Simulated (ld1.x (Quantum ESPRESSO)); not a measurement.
PBE PAW dataset for gold (Au), fully relativistic all-electron reference.

gold, PAW, made with ld1.x (Quantum ESPRESSO) 7.5 (PBE, fully relativistic). Core [Xe] 4f14, reference 5d10 6s0 6p0 (charge +1). Waves: 6s (bound, empty): rcut 1.60, rcutus 2.15 bohr; 6s channel at 3.9 Ry: rcut 1.60, rcutus 2.15 bohr; 6p (bound, empty): rcut 2.95, rcutus 3.15 bohr; 6p channel at 1.05 Ry: rcut 2.95, rcutus 3.15 bohr; 5d (bound): rcut 2.00, rcutus 2.45 bohr; 5d channel at 1.05 Ry: rcut 2.00, rcutus 2.45 bohr. Local part: all-electron potential smoothed inside 2.35 bohr (lloc = -1). Core correction: Bessel-smoothed model core, default radius (core density twice the valence density). Augmentation charge: BESSEL, radius 1.35 bohr.

Open shells are filled in proportion to 2j + 1 (rel_dist='average').

Task: Does the generator finish with these settings?

Result: Yes, a potential is produced and its reference levels are reproduced.

Task: Tests: 5d10 6s1 6p0; 5d9 6s0 6p0; 5d8 6s0 6p0; 5d9 6s1 6p0; 5d9 6s2 6p0; 5d9 6s1 6p1; 5d7 6s0 6p0. Which has the largest error in its energy relative to the reference configuration, and how large is it?

Result: 5d7 6s0 6p0, with -653 meV (all-electron minus pseudo) on +102.80 eV.

The ghost test of this file was not conclusive.

The calculation behind this needed 4 s of wall time on one thread (processor not recorded).
